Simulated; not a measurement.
Reaction (ligand exchange at the Si–O bond): `C=C(C)O[SiH3]` + `[NH2][Y]([NH2])[OH]` → `[NH2][Y]([NH2])[O][SiH3]` + `C=C(C)O`

Computed with an electronic-structure code on PBE0-D4/def2-TZVP structures; ΔE is electronic, products minus reactants. CCSD(T)/CBS adds triple-zeta CCSD(T) − MP2 to the extrapolated MP2 energy (def2 sets, frozen cores). DFT in def2-TZVPP. B3LYP here is the variant with VWN-RPA as its local correlation; programs differ in this. def2 core potentials past Kr. For Y outer-core shells are correlated without core-valence functions, which leaves a few kJ/mol of doubt a bond. One conformer a species, not always the lowest.

```csv
level,ΔE (kJ/mol)
B3LYP,-44.7
CCSD(T)/def2-SVP,-47.4
CCSD(T)/def2-TZVPP,-43.3
HF/CBS(def2),-52.0
```

Problem. What does CCSD(T)/CBS give? (Best estimate.)

Solution. The calculation gave: -41.4 kJ/mol. The listed levels differ from it by -3.3, -6.0, -1.9, -10.6 kJ/mol.

Largest T1 diagnostic among the species: 0.013.

In def2-TZVPP, CCSD(T) changes the Hartree–Fock value by +7.9 kJ/mol (the triples alone add +0.8 kJ/mol) and MP2 changes it by +9.3 kJ/mol. Leaving LDA and LC-ωPBE aside and taking each functional with its dispersion term where it has one, the values, not all of them listed here, spread over 10.5 kJ/mol, from B97M-V to BLYP-D4. LDA lies +6.0 kJ/mol from PBE without D4.

CCSD(T)/CBS has its own doubt, a few kJ/mol and more with outer-core shells, so smaller differences from it don't rank the levels.

Wall-clock times of runs on species here (9 to 13 atoms): BLYP-D4/def2-TZVPP single point (4 runs), 1.2 to 2.6 s each; PBE0-D4/def2-TZVPP single point (4 runs), 1.4 to 3.6 s each; PBE0-D4/def2-TZVP relaxation (4 runs), 13 to 40 s each; CCSD(T)/def2-TZVPP single point (4 runs), 44 s to 2.1 min each. They ran on 4 threads of various AMD EPYC, Arm Neoverse and Intel Xeon processors. The hosts were shared with other jobs. The program was a development build.
